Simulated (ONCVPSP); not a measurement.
**Building the ONCV potential for gold (PBE, fully relativistic).**

Au, optimised norm-conserving Vanderbilt (ONCV), made with ONCVPSP 4.0.1 (PBE, fully relativistic). Core [Xe] 4f14, reference 5d10 6s1. Waves: 6s: rc 1.90 bohr, ncon 4, nbas 8, qcut 3 1/bohr, 2 projectors, debl 1.8 Ha; p scattering state at 0.37 Ha: rc 2.00 bohr, ncon 3, nbas 6, qcut 3.8 1/bohr, 2 projectors, debl 3.3 Ha; 5d: rc 2.05 bohr, ncon 3, nbas 7, qcut 6.5 1/bohr, 2 projectors, debl 1.5 Ha. Local part: polynomial inside 1.80 bohr (lpopt 5, dvloc0 4 Ha). Core correction: none.

Open shells are filled in proportion to 2j + 1.

All-electron outer shells of the reference configuration (PBE, scalar-relativistic, ld1.x):

```csv
shell,level (eV),outermost node (bohr),outermost maximum (bohr)
5p,-59.78,0.52,0.96
5d,-6.88,0.56,1.21
6s,-5.76,1.11,2.32
```

(1) Estimate the cutoffs (Ha) at which the residual kinetic energy of the hardest occupied pseudo-wave falls to 1 and 0.1 mHa per electron.

(2) Does the potential have ghost states?

(3) Tests: 5d10 6s0; 5d9 6s0; 5d8 6s0; 5d9 6s2. Which has the largest error in its energy relative to the reference configuration, and how large is it?

Results:

(1) 17 Ha and 43 Ha. The cutoffs count occupied waves only; projector 2 of the s channel, the hardest unoccupied one, needs 60 Ha at the loose tolerance.

(2) Ghosts flagged at negative energy: p3/2 at -27.4 eV; GHOST(+) flagged for s at 70.5 eV, p1/2 at 147.7 eV. A true bound ghost makes a file unfit for plane-wave use.

(3) 5d9 6s0, with +27 meV (all-electron minus pseudo) on +30.66 eV.

Run time: the ONCVPSP run behind this needed 6 s on one thread (processor not recorded).
